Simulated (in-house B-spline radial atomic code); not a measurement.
Whole-atom quantities along the 3-electron series, configuration [He] 2s1. Breit and QED terms are first order and not part of the total energy; the density at the nucleus is averaged over the nuclear charge. Computed with a radial B-spline atomic code at the basis-set limit: Dirac-Hartree-Fock, average of the configuration, finite nuclei.

```csv
ion,Z,E/Z² (Eh),Σ<r²> (bohr²),n(0)/Z³ (bohr⁻³),Lamb diamagnetic shielding (ppm),repulsion over attraction,Breit energy (eV),self-energy (eV),vacuum polarisation (eV),Dirac less non-relativistic energy (Eh)
Hf69+,72,-1.2019,0.007827,2.7173,3365.2,0.0060411,161.06,298.72,-54.581,-471.99
Ta70+,73,-1.2051,0.0075625,2.821,3430.7,0.0059501,168.42,314.2,-58.276,-501.28
W71+,74,-1.2084,0.0073087,2.928,3497.26,0.0058614,176.04,330.32,-62.192,-532.04
Re72+,75,-1.2118,0.0070651,3.0427,3564.93,0.0057748,183.91,347.13,-66.345,-564.33
Os73+,76,-1.2152,0.0068312,3.1552,3633.7,0.0056903,192.05,364.63,-70.738,-598.18
Ir74+,77,-1.2187,0.0066064,3.285,3703.73,0.0056077,200.45,382.85,-75.409,-633.73
Pt75+,78,-1.2222,0.0063903,3.4139,3774.95,0.005527,209.13,401.83,-80.35,-670.97
Au76+,79,-1.2259,0.0061825,3.5531,3847.49,0.0054481,218.09,421.59,-85.591,-710.03
Hg77+,80,-1.2296,0.0059824,3.6949,3921.35,0.005371,227.35,442.18,-91.14,-750.93
Tl78+,81,-1.2334,0.0057898,3.8489,3996.63,0.0052955,236.9,463.61,-97.029,-793.79
Pb79+,82,-1.2373,0.0056043,4.0069,4073.35,0.0052217,246.76,485.94,-103.26,-838.66
Bi80+,83,-1.2413,0.0054255,4.175,4151.6,0.0051493,256.94,509.18,-109.88,-885.65
Po81+,84,-1.2454,0.0052531,4.3444,4231.37,0.0050785,267.44,533.37,-116.87,-934.79
```

Task: With what power of Z does the column «Σ<r²> (bohr²)» change over this range?

Result: A fit of the logarithm of its size against log Z from Z = 72 to 84 has slope -2.59. Unscreened non-relativistic hydrogenic orbitals would give -2.

Run times: 26 timed runs behind this took 0.02 to 0.34 s of wall time each (median 0.06 s), on one thread (processor not recorded).
